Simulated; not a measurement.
`C=[N][GeH]([F])[Cl]` + `O[SiH3]` → `[F][GeH]([Cl])[O][SiH3]` + `C=N` at 600 K and 1 bar (ligand exchange at a Ge–N bond).

Isolated molecules relaxed with PBE0-D4/def2-TZVP; ΔE leaves out vibrations. CCSD(T)/CBS adds triple-zeta CCSD(T) − MP2 to the extrapolated MP2 energy (def2 sets, frozen cores). This one scheme is used for every species. For Ge outer-core shells are correlated without core-valence functions, which leaves a few kJ/mol of doubt a bond. Scalar relativity is left out up to krypton. Each species was taken in one conformer, which may not be the lowest.

```csv
species,CCSD(T)/CBS energy (Eh),H − E (kJ/mol),S (J/(mol·K))
`C=[N][GeH]([F])[Cl]`,-2730.30204,167.1,428.4
`O[SiH3]`,-366.69042,135.7,307.9
`[F][GeH]([Cl])[O][SiH3]`,-3002.48481,174.8,492.5
`C=N`,-94.52360,129.6,259.4
```

H − E and S are ideal-gas, rigid-rotor, harmonic terms from PBE0-D4/def2-TZVP, for one conformer and one mirror image of each species. 1 Eh = 2625.50 kJ/mol, R = 8.31446 J/(mol·K).

By hand: ΔE, ΔH, ΔS and ΔG.

ΔE = (-3002.48481) + (-94.52360) − (-2730.30204) − (-366.69042) = -0.01595 Eh = -41.9 kJ/mol. Δ(H − E) = 174.8 + 129.6 − 167.1 − 135.7 = 1.6, so ΔH = -40.3 kJ/mol. ΔS = 492.5 + 259.4 − 428.4 − 307.9 = 15.6 J/(mol·K). ΔG = -40.3 − 600 × (15.6)/1000 = -49.7 kJ/mol.

By hand: the equilibrium constant, and the temperature at which ΔG would vanish if ΔH and ΔS stayed fixed.

log₁₀ K = −ΔG/(RT ln 10) = 4.3. ΔH and −TΔS have one sign here, so there is no such temperature.

ΔH outweighs TΔS. A doubt of 5 kJ/mol in ΔE shifts log₁₀ K by 0.4 here. Other conformers and mirror images would add mixing entropy, several J/(mol·K) or more a flexible species. Modes under 60 cm⁻¹, often nearly free rotors, make the harmonic entropy too high. These are equilibria of isolated gas molecules and say nothing of rates. Largest T1 diagnostic: 0.012 (customary marks: 0.02 for closed shells, 0.045 for open ones).

Wall times of runs on species here (5 to 9 atoms): PBE0-D4/def2-TZVP relaxation (4 runs), 6 to 32 s each; PBE0-D4/def2-TZVP vibrational analysis (4 runs), 11 s to 2.5 min each. They ran on 2 to 4 threads of Arm Neoverse V1 or Intel Xeon 6975P-C (where recorded). Some hosts were shared with other jobs. The program was a development build.
